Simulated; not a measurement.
Species: Cn I. Configuration: [Rn] 5f14 6d10 7s(up 1, down 1) (a chosen configuration; the ground configuration is not known). Calculated with a radial shooting solver on a logarithmic mesh with Libxc functionals: scalar-relativistic Kohn-Sham, SCAN, spin-polarised, spherical densities, finite nucleus; meta-GGA in the generalised Kohn-Sham scheme; Fermi nuclear charge, rms radius 6.07 fm (estimated from 0.836 A^(1/3) + 0.57 fm).

Normalised radial functions P(r) = r R(r), r in bohr:

```
   r/bohr * 6p, o 7s (the largest magnitude, 1.12, reaches the edge; | marks zero, & curves that meet)
 0.001814                             * o
 0.002112                             * o
 0.002478                             |*o
 0.002885                             |*o
 0.003386                             |*o
 0.003941                             |*o
 0.004588                             |&
 0.005385                             |o*
 0.006268                             |o*
 0.007356                             |o*
 0.008564                             o  *
  0.01005                             o  *
   0.0117                             o   *
  0.01362                            o|    *
  0.01598                            o|    *
  0.01861                           o |    *
  0.02184                           o |     *
  0.02542                           o |    *
  0.02983                           o |    *
  0.03473                           o |  *
  0.04043                            o| *
  0.04744                            *o
  0.05523                          *  | o
  0.06481                       *     |  o
  0.07546                      *      |  o
  0.08855                      *      |  o
   0.1031                       *     | o
     0.12                           * o
   0.1408                          o  |  *
   0.1639                         o   |       *
   0.1924                         o   |         *
    0.224                           o |        *
   0.2628                             |o  *
    0.306                          *  |   o
   0.3562                  *          |     o
    0.418              *              |    o
   0.4866                *            |o
   0.5711                        *o   |
   0.6648                      o      |     *
   0.7802                    o        |                *
   0.9083                      o      |                       *
    1.057                           o |                          *
    1.241                             |    o                   *
    1.445                             |          o        *
    1.695                             |             * o
    1.973                             |       *         o
    2.316                             |   *            o
    2.696                             | *            o
    3.139                             |*          o
    3.683                             *        o
    4.288                             *     o
    5.032                             *  o
    5.858                             * o
    6.874                             *o
    8.003                             &
```

6p: eigenvalue -61.304 eV, 4 radial nodes at r = 0.0453, 0.128, 0.287, 0.615 bohr, <r> = 1.17 bohr, 90 % of the charge inside 1.67 bohr. 7s: eigenvalue -9.517 eV, 6 radial nodes at r = 0.0101, 0.0446, 0.116, 0.251, 0.510, 1.10 bohr, <r> = 2.47 bohr, 90 % of the charge inside 3.63 bohr.

Cost: the calculation behind this took 0.46 s of wall time on one thread (processor not recorded).
